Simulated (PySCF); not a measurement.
Gas-phase reaction: 2 GeH2 + 2 C3H8 ⇌ 2 CH3GeH3 + C4H8 (1-butene)

Computed with PySCF (xtb for GFN2) and rigid-rotor harmonic-oscillator thermochemistry at 1 bar. S°(298 K) at PBE0/def2-TZVP differs from the NASA 1993 table for C4H8 (1-butene) (-15 J/mol/K); whether the harmonic model or the table's entry is off was not settled. † marks an energy on the PBE0/def2-TZVP geometry and frequencies; other levels use their own. CCSD(T) freezes the core. 6-31G* has spherical d functions here. All species are closed-shell singlets. Ge: all electrons, no relativistic terms. GeH2: computed as isolated molecules; such fragments, hydroxides, amides, oligomers or adducts are transient or little studied in the gas. CCSD(T) isn't extrapolated to the basis-set limit. The harmonic model lacks anharmonicity and excited electronic states, which grow with temperature; levels with a mode under 35 cm⁻¹ are left out. Internal rotation in C3H8, CH3GeH3, C4H8 (1-butene) is treated as a harmonic vibration of one conformer, which makes the entropy rough.

ΔH° and ΔS° at 298 K: CCSD(T)/def2-SVP† -201 kJ, -146 J/K; GFN2-xTB 54 kJ, -143 J/K; HF/6-31G* -158 kJ, -148 J/K; M06-2X/def2-TZVP† -212 kJ, -146 J/K; PBE/def2-SVP -205 kJ, -145 J/K.

Problem. With the heat capacities included, give log10 K (1 bar) at 500, 1000, 1200, 1800, 2500 K from CCSD(T)/def2-SVP†, GFN2-xTB, HF/6-31G*, M06-2X/def2-TZVP†, PBE/def2-SVP.

Solution. 
```
T (K)  CCSD(T)/def2-SVP†  GFN2-xTB  HF/6-31G*  M06-2X/def2-TZVP†  PBE/def2-SVP
-----  -----------------  --------  ---------  -----------------  ------------
500                 13.4     -13.0        8.9               14.6          14.0
1000                 3.4      -9.7        1.0                4.0           3.7
1200                 1.8      -9.1       -0.2                2.3           2.1
1800                -0.8      -7.9       -2.1               -0.4          -0.5
2500                -2.1      -7.2       -3.1               -1.9          -1.9
```
